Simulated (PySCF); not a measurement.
```xyz
20

C     -1.8613    -1.6952     0.2582
C     -1.2282    -0.3497     0.0170
C     -2.0040     0.7661    -0.2389
C     -1.4266     2.0402    -0.4683
C     -0.0610     2.2041    -0.4423
C      0.7845     1.0904    -0.1838
N      2.1307     1.2945    -0.1667
C      2.9184     0.2700     0.0715
C      2.4478    -1.0455     0.3137
C      1.0894    -1.2748     0.3011
C      0.1971    -0.1991     0.0482
H     -1.5277    -2.4405    -0.4831
H     -1.6023    -2.0942     1.2532
H     -2.9567    -1.6305     0.1982
H     -3.0920     0.6634    -0.2652
H     -2.0790     2.8941    -0.6667
H      0.4160     3.1701    -0.6145
H      3.9980     0.4673     0.0786
H      3.1574    -1.8531     0.5054
H      0.6995    -2.2775     0.4844
```

Charge 0, multiplicity 1.

Problem. Give the Mulliken and meta-Löwdin atomic charges from TPSSh-D3(BJ)/def2-TZVP // B3LYP-D3(BJ)/def2-SVP (PySCF).

Solution. 
```csv
atom,Mulliken (e),meta-Löwdin (e)
C1,-0.40,-0.32
C2,0.07,0.02
C3,-0.16,-0.13
C4,-0.04,-0.11
C5,-0.27,-0.12
C6,0.22,0.11
N7,-0.18,-0.26
C8,-0.04,0.01
C9,-0.11,-0.14
C10,-0.19,-0.09
C11,0.05,-0.03
H12,0.13,0.11
H13,0.13,0.11
H14,0.13,0.11
H15,0.10,0.11
H16,0.11,0.12
H17,0.09,0.13
H18,0.11,0.12
H19,0.12,0.12
H20,0.12,0.12
```
